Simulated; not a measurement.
`NBO[SiH2]Cl` + `NC[SiH2][GeH3]` → `Cl[SiH2][SiH2][GeH3]` + `NBOCN`  (redistribution)

Gas-phase electronic energies from the program, PBE0-D4/def2-TZVP geometries. CCSD(T)/CBS is the MP2 limit (def2-TZVPP, def2-QZVPP) plus CCSD(T) − MP2 in def2-TZVPP, frozen cores. DFT in def2-TZVPP. For Ge outer-core shells are correlated without core-valence functions, which leaves a few kJ/mol of doubt a bond. Scalar relativity is left out up to krypton. Each species was taken in one conformer, which may not be the lowest.

```json
{"level": "PBE-D4", "ΔE (eV)": "1.29"}
{"level": "ωB97X-V", "ΔE (eV)": "1.47"}
{"level": "PBE0", "ΔE (eV)": "1.37"}
{"level": "MP2/def2-TZVPP", "ΔE (eV)": "1.65"}
{"level": "CCSD/def2-TZVPP", "ΔE (eV)": "1.56"}
{"level": "CCSD(T)/def2-TZVPP", "ΔE (eV)": "1.54"}
{"level": "HF/def2-QZVPP", "ΔE (eV)": "1.66"}
{"level": "MP2/def2-QZVPP", "ΔE (eV)": "1.68"}
```

What does CCSD(T)/CBS give? (An estimate is asked.)

The calculation gave: +1.57 eV. The listed levels differ from it by -0.28, -0.10, -0.20, 0.08, -0.01, -0.03, 0.09, 0.11 eV.

Largest T1 diagnostic among the species: 0.012.

From PBE to PBE0 (25 % exact exchange), in def2-TZVPP and without D4, ΔE moves by +0.08 eV.

CCSD(T)/CBS has its own doubt, a few kJ/mol and more with outer-core shells, so smaller differences from it don't rank the levels.

Wall times of runs on species here (10 to 13 atoms): PBE-D4/def2-TZVPP single point (4 runs), 2.2 to 3.2 s each; PBE0-D4/def2-TZVP vibrational analysis (2 runs), 2.2 to 3.3 min each. They ran on 4 threads of Arm Neoverse V1 or Arm Neoverse V2 (where recorded). Some hosts were shared, so the times are rough. The program was a development build.
